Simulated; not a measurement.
Species: Hs2+. Configuration: [Rn] 5f14 6d5 7s1 (the NIST ground configuration). All-electron calculation, Dirac Kohn-Sham, Wu-Cohen GGA, spin-unpolarised, spherical densities, finite nucleus; open shells are shared between the two j in proportion to 2j + 1; Fermi nuclear charge, rms radius 5.97 fm (estimated from 0.836 A^(1/3) + 0.57 fm). Program: a radial shooting solver on a logarithmic mesh with Libxc functionals.

Normalised radial functions P(r) = r R(r) (large component), r in bohr:

r            5f5/2    7s1/2
0.0007364   0.0000   0.0414
0.001006    0.0000   0.0483
0.001363    0.0000   0.0553
0.001863    0.0000   0.0619
0.002524    0.0000   0.0667
0.003449    0.0000   0.0684
0.004711    0.0000   0.0642
0.006385    0.0001   0.0516
0.008723    0.0003   0.0272
0.01192     0.0010  -0.0093
0.01615     0.0027  -0.0519
0.02206     0.0076  -0.0888
0.03014     0.0203  -0.0944
0.04085     0.0499  -0.0471
0.05581     0.1164   0.0504
0.07564     0.2388   0.1302
0.1033      0.4312   0.0942
0.1412      0.6337  -0.0754
0.1913      0.6851  -0.1850
0.2614      0.3903  -0.0283
0.3571     -0.2721   0.2315
0.4839     -0.9537   0.1557
0.6611     -1.2445  -0.2387
0.9032     -1.0270  -0.3701
1.224      -0.6071   0.0153
1.672      -0.2544   0.5548
2.266      -0.0764   0.7581
3.096      -0.0140   0.5564
4.23       -0.0014   0.2367
5.733      -0.0001   0.0569
7.832      0.0000   0.0059

5f5/2: eigenvalue -64.181 eV, 1 radial node at r = 0.318 bohr, <r> = 0.793 bohr, 90 % of the charge inside 1.21 bohr. 7s1/2: eigenvalue -23.864 eV, 6 radial nodes at r = 0.0111, 0.0481, 0.125, 0.270, 0.552, 1.21 bohr, <r> = 2.49 bohr, 90 % of the charge inside 3.55 bohr.

Time and hardware: the run behind this took 0.22 s on one thread (processor not recorded).
